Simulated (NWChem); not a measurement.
System: Al$_{2}$H$_{2}$O$_{2}$Cl$_{4}$; SMILES of its parts [Cl][Al]([Cl])[OH].[OH][Al]([Cl])[Cl]

Parts of the log:

```
             Northwest Computational Chemistry Package (NWChem) 7.3.0
             --------------------------------------------------------

                             Geometry "geometry" -> ""
                             -------------------------

 Output coordinates in angstroms (scale by  1.889725989 to convert to a.u.)

  No.       Tag          Charge          X              Y              Z
 ---- ---------------- ---------- -------------- -------------- --------------
    1 Al                  13.0000    -0.00001200     1.41417900     0.00000100
    2 Al                  13.0000    -0.00001200    -1.41417900     0.00000100
    3 O                    8.0000     0.00623200     0.00000000     1.20293100
    4 H                    1.0000     0.47287700     0.00000000     2.05142700
    5 Cl                  17.0000     1.80885000     2.48833300     0.11632700
    6 Cl                  17.0000    -1.80886800     2.48834500    -0.11630700
    7 O                    8.0000    -0.00625400     0.00000000    -1.20291900
    8 H                    1.0000    -0.47278000     0.00000000    -2.05148000
    9 Cl                  17.0000     1.80885000    -2.48833300     0.11632700
   10 Cl                  17.0000    -1.80886800    -2.48834500    -0.11630700

 Effective nuclear repulsion energy (a.u.)     906.5276090061

                              NWChem Property Module
                              ----------------------

  itol2e modified to match energy
  convergence criterion.

                                 NWChem DFT Module
                                 -----------------

 Summary of "ao basis" -> "ao basis" (spherical)
 ------------------------------------------------------------------------------
       Tag                 Description            Shells   Functions and Types
 ---------------- ------------------------------  ------  ---------------------
 Al                         6-311g**                12       26   6s5p1d
 O                          6-311g**                 8       18   4s3p1d
 H                          6-311g**                 4        6   3s1p
 Cl                         6-311g**                12       26   6s5p1d

  itol2e modified to match energy
  convergence criterion.

            General Information
            -------------------
          SCF calculation type: DFT
          Wavefunction type:  closed shell.
          No. of atoms     :    10
          No. of electrons :   112
           Alpha electrons :    56
            Beta electrons :    56
          Charge           :     0
          Spin multiplicity:     1
          Use of symmetry is: off; symmetry adaption is: off
          Maximum number of iterations: 150
          AO basis - number of functions:   204
                     number of shells:    96
          Convergence on energy requested:  1.00D-07
          Convergence on density requested:  1.00D-05
          Convergence on gradient requested:  5.00D-04

              XC Information
              --------------
                         B3LYP Method XC Potential
                     Hartree-Fock (Exact) Exchange  0.200
                        Slater Exchange Functional  0.800 local
                    Becke 1988 Exchange Functional  0.720 non-local
              Lee-Yang-Parr Correlation Functional  0.810
                  VWN I RPA Correlation Functional  0.190 local

             Grid Information
             ----------------
          Grid used for XC integration:  fine
          Radial quadrature: Mura-Knowles
          Angular quadrature: Lebedev.
          Tag              B.-S. Rad. Rad. Pts. Rad. Cut. Ang. Pts.
          ---              ---------- --------- --------- ---------
          Al                  1.25      123          13.0       770
          O                   0.60       70          10.0       590
          H                   0.35       60          12.0       590
          Cl                  1.00      123          15.0       770
          Grid pruning is: on
          Number of quadrature shells:   998
          Spatial weights used:  Erf1

      Superposition of Atomic Density Guess
      -------------------------------------

 Sum of atomic energies:       -2472.20807380

      Non-variational initial energy
      ------------------------------

 Total energy =   -2474.200454
 1-e energy   =   -5228.957810
 2-e energy   =    1848.229747
 HOMO         =      -0.452269
 LUMO         =      -0.038488

------------------------------------------------------------
EAF file 0: "./job.aoints.0" size=298844160 bytes
------------------------------------------------------------
               write      read    awrite     aread      wait
               -----      ----    ------     -----      ----
     calls:      570         0         0         0         0
   data(b): 2.99e+08  0.00e+00  0.00e+00  0.00e+00
   time(s): 0.00e+00  0.00e+00  0.00e+00  0.00e+00  0.00e+00
rate(mb/s): 0.00e+00  0.00e+00
------------------------------------------------------------

   convergence    iter        energy       DeltaE   RMS-Dens  Diis-err
 ---------------- ----- ----------------- --------- --------- ---------
 d= 0,ls=0.0,diis     1  -2477.8631058643 -3.38D+03  6.09D-03  3.65D+00
 d= 0,ls=0.0,diis     2  -2477.9035321566 -4.04D-02  4.37D-03  9.82D-01
 d= 0,ls=0.0,diis     3  -2477.9545567802 -5.10D-02  1.46D-03  5.33D-01
 d= 0,ls=0.0,diis     4  -2478.0000296756 -4.55D-02  4.30D-04  1.04D-02
 d= 0,ls=0.0,diis     5  -2478.0011778199 -1.15D-03  7.31D-05  6.05D-04
  Resetting Diis
 d= 0,ls=0.0,diis     6  -2478.0012409801 -6.32D-05  9.71D-06  8.18D-06
 d= 0,ls=0.0,diis     7  -2478.0012417448 -7.65D-07  3.33D-06  2.76D-07
 d= 0,ls=0.0,diis     8  -2478.0012417552 -1.03D-08  1.58D-06  1.73D-07

         Total DFT energy =    -2478.001241755153
      One electron energy =    -5233.765555645806
           Coulomb energy =     2017.914351180306
    Exchange-Corr. energy =     -168.677646295792
 Nuclear repulsion energy =      906.527609006139

 Numeric. integr. density =      112.000002399073

                       DFT Final Molecular Orbital Analysis
                       ------------------------------------

 Vector   54  Occ=2.000000D+00  E=-3.379451D-01
              MO Center= -1.0D-04,  2.3D-06,  5.3D-06, r^2= 1.0D+01
   Bfn.  Coefficient  Atom+Function         Bfn.  Coefficient  Atom+Function
  ----- ------------  ---------------      ----- ------------  ---------------
    94      0.281961   5 Cl pz              120     -0.281976   6 Cl pz
   170      0.281961   9 Cl pz              196     -0.281976  10 Cl pz
    97      0.174613   5 Cl pz              123     -0.174622   6 Cl pz
   173      0.174613   9 Cl pz              199     -0.174622  10 Cl pz
    85     -0.170242   5 Cl pz              111      0.170251   6 Cl pz

 Vector   55  Occ=2.000000D+00  E=-3.308496D-01
              MO Center= -7.2D-05, -6.6D-05,  5.4D-06, r^2= 1.1D+01
   Bfn.  Coefficient  Atom+Function         Bfn.  Coefficient  Atom+Function
  ----- ------------  ---------------      ----- ------------  ---------------
    93      0.223600   5 Cl py              119     -0.223608   6 Cl py
   169      0.223606   9 Cl py              195     -0.223615  10 Cl py
    92     -0.188960   5 Cl px              118     -0.188965   6 Cl px
   168      0.188965   9 Cl px              194      0.188970  10 Cl px
    84     -0.133453   5 Cl py              110      0.133458   6 Cl py

 Vector   56  Occ=2.000000D+00  E=-3.307079D-01
              MO Center= -6.0D-05,  6.6D-05,  3.6D-06, r^2= 1.0D+01
   Bfn.  Coefficient  Atom+Function         Bfn.  Coefficient  Atom+Function
  ----- ------------  ---------------      ----- ------------  ---------------
    93      0.231401   5 Cl py              119     -0.231407   6 Cl py
   169     -0.231394   9 Cl py              195      0.231401  10 Cl py
    92     -0.169132   5 Cl px              118     -0.169136   6 Cl px
   168     -0.169126   9 Cl px              194     -0.169131  10 Cl px
    84     -0.138660   5 Cl py               96      0.138435   5 Cl py

 Vector   57  Occ=0.000000D+00  E=-5.227975D-02
              MO Center= -7.3D-06, -2.9D-08, -1.5D-04, r^2= 8.0D+00
   Bfn.  Coefficient  Atom+Function         Bfn.  Coefficient  Atom+Function
  ----- ------------  ---------------      ----- ------------  ---------------
     6      0.659077   1 Al s                32      0.659077   2 Al s
    62     -0.449733   3 O  s               138     -0.449775   7 O  s
    73      0.430995   4 H  s               149      0.431014   8 H  s
    82     -0.239895   5 Cl s               108     -0.239901   6 Cl s
   158     -0.239895   9 Cl s               184     -0.239901  10 Cl s

 Vector   58  Occ=0.000000D+00  E=-2.774774D-02
              MO Center=  2.8D-05, -9.8D-09,  1.2D-04, r^2= 8.9D+00
   Bfn.  Coefficient  Atom+Function         Bfn.  Coefficient  Atom+Function
  ----- ------------  ---------------      ----- ------------  ---------------
    21      0.468847   1 Al pz               47      0.468847   2 Al pz
    62     -0.386415   3 O  s               138      0.386367   7 O  s
    18      0.174899   1 Al pz               44      0.174899   2 Al pz
    73      0.158076   4 H  s               149     -0.158043   8 H  s
    97     -0.155734   5 Cl pz              123     -0.155737   6 Cl pz

 Vector   59  Occ=0.000000D+00  E= 9.332794D-04
              MO Center=  2.0D-06, -2.5D-08, -9.3D-05, r^2= 1.3D+01
   Bfn.  Coefficient  Atom+Function         Bfn.  Coefficient  Atom+Function
  ----- ------------  ---------------      ----- ------------  ---------------
    20      0.701551   1 Al py               46      0.701551   2 Al py
    82     -0.374326   5 Cl s               108     -0.374324   6 Cl s
   158      0.374326   9 Cl s               184      0.374324  10 Cl s
     6      0.301582   1 Al s                32     -0.301582   2 Al s
     5      0.249827   1 Al s                31     -0.249827   2 Al s

------------------------------------------------------------
EAF file 0: "./job.aoints.0" size=651689984 bytes
------------------------------------------------------------
               write      read    awrite     aread      wait
               -----      ----    ------     -----      ----
     calls:     1243         7         0      8694      8694
   data(b): 6.52e+08  3.67e+06  0.00e+00  4.56e+09
   time(s): 0.00e+00  0.00e+00  0.00e+00  0.00e+00  0.00e+00
rate(mb/s): 0.00e+00  0.00e+00
------------------------------------------------------------

     Multipole analysis of the density
     ---------------------------------

     L   x y z        total         alpha         beta         nuclear
     -   - - -        -----         -----         ----         -------
     0   0 0 0     -0.000000    -56.000000    -56.000000    112.000000

     1   1 0 0      0.000060      0.000978      0.000978     -0.001895
     1   0 1 0     -0.000000     -0.000000     -0.000000     -0.000000
     1   0 0 1     -0.000092     -0.000754     -0.000754      0.001415

[...]

          -----------------------------------------
          Chemical Shielding Tensors (GIAO, in ppm)
          -----------------------------------------

                                NWChem CPHF Module
                                ------------------

  scftype          =     RHF
  nclosed          =       56
  nopen            =        0
  variables        =     8288
  # of vectors     =        3
  tolerance        = 0.10D-03
  level shift      = 0.00D+00
  max iterations   =       50
  max subspace     =       30

 SCF residual:    2.8451663693514886E-005

Iterative solution of linear equations
  No. of variables     8288
  No. of equations        3
  Maximum subspace       30
        Iterations       50
       Convergence  1.0D-04

   iter   nsub   residual    time
   ----  ------  --------  ---------
     1      3    3.91D-01     165.8
     2      6    1.26D-02     178.3
     3      9    8.02D-04     190.8
     4     12    2.75D-05     203.3

------------------------------------------------------------
EAF file 0: "./job.aoints.0" size=652214272 bytes
------------------------------------------------------------
               write      read    awrite     aread      wait
               -----      ----    ------     -----      ----
     calls:     1244         0         0         0         0
   data(b): 6.52e+08  0.00e+00  0.00e+00  0.00e+00
   time(s): 0.00e+00  0.00e+00  0.00e+00  0.00e+00  0.00e+00
rate(mb/s): 0.00e+00  0.00e+00
------------------------------------------------------------

      Atom:    1  Al
        Diamagnetic
    795.0407     -0.0000      0.8139
     -0.0000    798.4078      0.0000
      0.8139      0.0000    789.5225

        Paramagnetic
   -255.2310     -0.0012      0.1883
     -0.0012   -354.8594     -0.0000
      0.1883     -0.0000   -380.9140

        Total Shielding Tensor
    539.8096     -0.0012      1.0022
     -0.0012    443.5484      0.0000
      1.0022      0.0000    408.6085

           isotropic =     463.9889
          anisotropy =     113.7426

          Principal Components and Axis System
                 1           2           3
              539.8173    443.5484    408.6009

      1         1.0000      0.0000     -0.0076
      2        -0.0000      1.0000     -0.0000
      3         0.0076      0.0000      1.0000

      Atom:    2  O
        Diamagnetic
    369.4972      0.0000      7.9724
      0.0000    397.3313      0.0000
      7.9724      0.0000    393.0303

        Paramagnetic
   -123.4540     -0.0000      1.1797
     -0.0000   -112.2273      0.0000
      1.1797      0.0000   -104.0936

        Total Shielding Tensor
    246.0433     -0.0000      9.1522
     -0.0000    285.1040      0.0000
      9.1522      0.0000    288.9367

           isotropic =     273.3613
          anisotropy =      26.1698

          Principal Components and Axis System
                 1           2           3
              290.8078    285.1040    244.1721

      1         0.2003     -0.0000      0.9797
      2         0.0000      1.0000      0.0000
      3         0.9797     -0.0000     -0.2003

      Atom:    3  H
        Diamagnetic
     21.8381      0.0000     10.0669
      0.0000     23.1098      0.0000
     10.0669      0.0000     40.2520

        Paramagnetic
      2.3222     -0.0000     -2.6791
     -0.0000      1.2007     -0.0000
     -2.6791     -0.0000     -1.4222

        Total Shielding Tensor
     24.1603     -0.0000      7.3879
     -0.0000     24.3105     -0.0000
      7.3879     -0.0000     38.8298

           isotropic =      29.1002
          anisotropy =      19.2081

          Principal Components and Axis System
                 1           2           3
               41.9056     24.3105     21.0845

      1         0.3843      0.0000      0.9232
      2        -0.0000      1.0000     -0.0000
      3         0.9232      0.0000     -0.3843

      Atom:    4  Cl
        Diamagnetic
   1151.2748      4.2726      0.4193
      4.2726   1148.6973      0.1510
      0.4193      0.1510   1144.2373

        Paramagnetic
    -98.0091     59.5850      8.5173
     59.5850   -227.6689      2.1080
      8.5173      2.1080   -248.0796

        Total Shielding Tensor
   1053.2657     63.8576      8.9366
     63.8576    921.0284      2.2590
      8.9366      2.2590    896.1577

           isotropic =     956.8172
          anisotropy =     184.0583

          Principal Components and Axis System
                 1           2           3
             1079.5228    896.7389    894.1901

      1         0.9262      0.2031     -0.3178
      2         0.3739     -0.6055      0.7025
      3         0.0497      0.7695      0.6368
```

Level: B3LYP/6-311G** (spherical d), GIAO. Geometry: optimised at B3LYP/6-31G* (spherical d). The output numbers the shielded atoms by their place in the input's list. The printed shielding anisotropy is the first printed principal value minus the mean of the other two.

Q: Write an input that gives this output.

A: This is not unique; one that fits is the input that was run:
```
start job
memory heap 200 mb stack 900 mb global 1100 mb
geometry units angstroms noautosym nocenter noautoz
  Al    -0.000012     1.414179     0.000001
  Al    -0.000012    -1.414179     0.000001
  O      0.006232     0.000000     1.202931
  H      0.472877    -0.000000     2.051427
  Cl     1.808850     2.488333     0.116327
  Cl    -1.808868     2.488345    -0.116307
  O     -0.006254     0.000000    -1.202919
  H     -0.472780     0.000000    -2.051480
  Cl     1.808850    -2.488333     0.116327
  Cl    -1.808868    -2.488345    -0.116307
end
basis spherical
  * library 6-311g**
end
dft
  xc b3lyp
  iterations 150
  semidirect filesize 400000000
end
property
  shielding 4 1 3 4 5
end
task dft property
```
